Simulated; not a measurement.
All-electron atom: Cm3+ in [Rn] 5f7. Method: non-relativistic Kohn-Sham, LB94 model potential, spin-polarised, spherical densities, point nucleus; open shells are filled with parallel spins first (spin-orbit coupling, left out, can overturn this in heavy ions); relativity is left out, which matters for an element this heavy; computed with a radial shooting solver on a logarithmic mesh with Libxc functionals.

Unscreened Slater integrals over Kohn-Sham orbitals (hartree). They are taken over the spin-up orbitals.

integral      value
F0(5f,5f)   0.82941
F2(5f,5f)   0.41747
F4(5f,5f)   0.27421
F6(5f,5f)   0.20190
F0(5f,6p)   0.60618
F2(5f,6p)   0.24970
G2(5f,6p)   0.13759
G4(5f,6p)   0.10588
F0(5f,6s)   0.65538
G3(5f,6s)   0.15106
F0(5f,5d)   0.94211
F2(5f,5d)   0.46312
F4(5f,5d)   0.30319
G1(5f,5d)   0.56334
G3(5f,5d)   0.35019
G5(5f,5d)   0.25056
F0(6p,6p)   0.52161
F2(6p,6p)   0.28621
F0(6p,6s)   0.54757
G1(6p,6s)   0.37709
F0(6p,5d)   0.64025
F2(6p,5d)   0.20198
G1(6p,5d)  0.051538
G3(6p,5d)  0.051638
F0(6s,6s)   0.57923
F0(6s,5d)   0.69939
G2(6s,5d)  0.073738
F0(5d,5d)    1.1150
F2(5d,5d)   0.59159
F4(5d,5d)   0.40386

Derived for the open shells (J is the average intra-shell exchange parameter used in DFT+U). 5f: F4/F2 = 0.657, F6/F2 = 0.484, J = (286 F2 + 195 F4 + 250 F6)/6435 = 0.03471 hartree.

Run time: the run behind this took 0.33 s on one thread (processor not recorded).
